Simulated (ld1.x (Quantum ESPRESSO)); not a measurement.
Np (Z = 93): excitation energies, all-electron against ultrasoft

* Element: Np
* Generator: ld1.x (Quantum ESPRESSO) 7.5
* Type: ultrasoft
* Functional: PBE
* Relativity: scalar-relativistic
* Frozen core: [Xe] 4f14 5d10
* Valence charge: 15
* Reference configuration: 5f4 6s2 6p6 6d1.5 7s1.5 7p0
* Partial waves: 6s (bound): rcut 2.05, rcutus 2.25 bohr; 7s (bound): rcut 2.05, rcutus 2.25 bohr; 6p (bound): rcut 2.30, rcutus 3.10 bohr; 7p (bound, empty): rcut 2.30, rcutus 3.10 bohr; 6d (bound): rcut 3.55, rcutus 4.80 bohr; 6d channel at 3.75 Ry: rcut 3.55, rcutus 4.80 bohr; 5f (bound): rcut 0.95, rcutus 1.10 bohr; 5f channel at 1.75 Ry: rcut 0.95, rcutus 1.10 bohr
* Local potential: all-electron potential smoothed inside 1.00 bohr (lloc = -2)
* Core correction: none
* Augmentation charge: built from norm-conserving waves at rcut, not smoothed further

Energies are relative to the spin-unpolarised reference configuration 5f4 6s2 6p6 6d1.5 7s1.5 7p0; without spin polarisation the order of configurations can differ from experiment. Not all tests gave a result: test run stopped at test 4 of 7 (negative rho).

Its overlap operator is not positive definite in a basis up to 400 Ry (lowest eigenvalue s -0.12, p -0.88), so the file is unfit for use: the generalised eigenproblem breaks down once the basis is large enough, and its test numbers describe a broken file.

```tsv
valence configuration	charge	ΔE all-electron (eV)	error AE − PS (meV)
5f4 6s2 6p6 6d1 7s2 7p0	0	-1.037	-623
5f4 6s2 6p6 6d1 7s1 7p0	+1	5.779	+15
5f4 6s2 6p6 6d1 7s0 7p0	+2	18.033	-2845
```

An occupied level of the Bessel-basis test differs from the generator's by 0.03 Ry, so cutoffs and ghosts were not judged.  The potential misses its own reference levels by up to 2.7 eV, so it is not fit for use.

Time and hardware: the run behind this needed 4.9 s of wall time on one thread (processor not recorded).
